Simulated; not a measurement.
```yaml
crystal:
  periodic: [false, false, false]
  atoms:
    - {symbol: F, position_ang: [-2.558172, 0.551310, 0.333865]}
    - {symbol: Ge, position_ang: [-0.924173, 0.768154, -0.224975]}
    - {symbol: B, position_ang: [0.637599, 0.315126, 0.870130]}
    - {symbol: C, position_ang: [0.970478, -0.652484, -0.161919]}
    - {symbol: H, position_ang: [-1.089281, 0.721728, -1.755120]}
    - {symbol: H, position_ang: [0.779604, 0.380925, 2.044543]}
    - {symbol: H, position_ang: [0.855721, -0.525514, -1.239743]}
    - {symbol: H, position_ang: [1.420425, -1.616245, 0.077518]}
basis:
  gaussian: {orbitals: def2-SVP, final_grid: {core_spheres: 5, valence_spheres: 4, degree: 11}, nuclear_model: gaussian}
hamiltonian: {xc: {name: HF}}
correlation: {method: mp2, frozen_orbitals: {F: 9}}
```

```sh
$ dft run in.yaml --threads 2 --pin off --events-out ev --progress --plain --max-ram 4352MiB
```

It prints (some lines left out):

```
Functional definition: HF
Error: "frozen_orbitals" has no count for Ge
```

(1) Something in this input is off. What?

Answers

(1) Frozen orbitals are typed for one element alone, and the program wants a count for each. The input was rejected before any iteration.
